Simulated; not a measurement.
Gas-phase electronic energies from the program, PBE0-D4/def2-TZVP geometries. CCSD(T)/CBS adds triple-zeta CCSD(T) − MP2 to the extrapolated MP2 energy (def2 sets, frozen cores). DFT in def2-TZVPP. HSE06 is defined as in plane-wave codes. For Ge outer-core shells are correlated without core-valence functions, which leaves a few kJ/mol of doubt a bond. Scalar relativity is left out up to krypton. One conformer a species, not always the lowest.

`[BH2][GeH2][CH]=O` → `B1[CH2][GeH2][O]1`  (isomerisation)

Task: Is it downhill or uphill in electronic energy at CCSD(T)/CBS, and by how much? (Estimate.)

Result: The calculation gave: Downhill: ΔE = -74.8 kcal/mol.

Task: What do these levels give: r2SCAN-D4, HSE06-D4, BHLYP-D4, ωB97X-V, PBE-QIDH, BLYP, HSE06, MP2/def2-TZVPP, CCSD/def2-TZVPP, HF/def2-QZVPP, SCS-MP2/def2-QZVPP, CCSD/CBS(def2)? (Estimate.)

Result: The calculation gave: r2SCAN-D4 -73.2, HSE06-D4 -74.2, BHLYP-D4 -73.4, ωB97X-V -73.9, PBE-QIDH -78.3, BLYP -64.4, HSE06 -73.9, MP2/def2-TZVPP -79.2, CCSD/def2-TZVPP -73.8, HF/def2-QZVPP -69.2, SCS-MP2/def2-QZVPP -76.1, CCSD/CBS(def2) -74.5 kcal/mol.

Largest T1 diagnostic among the species: 0.016.

From r2SCAN to r2SCAN0 (25 % exact exchange), in def2-TZVPP and without D4, ΔE moves by −3.1 kcal/mol. At CCSD(T), def2-SVP lies +2.5 kcal/mol from the extrapolated value and def2-TZVPP +0.7 kcal/mol.

Wall times of runs on species here (9 atoms): PBE0-D4/def2-TZVPP single point (2 runs), 3.6 to 3.9 s each; CCSD(T)/def2-SVP single point (2 runs), 7.5 to 8 s each; MP2/def2-QZVPP single point (2 runs), 28 to 32 s each; PBE0-D4/def2-TZVP vibrational analysis (2 runs), 2.4 to 2.7 min each. They ran on 2 to 4 threads of Arm Neoverse V1 (where recorded). Some hosts were shared, so the times are rough. The program was a development build.
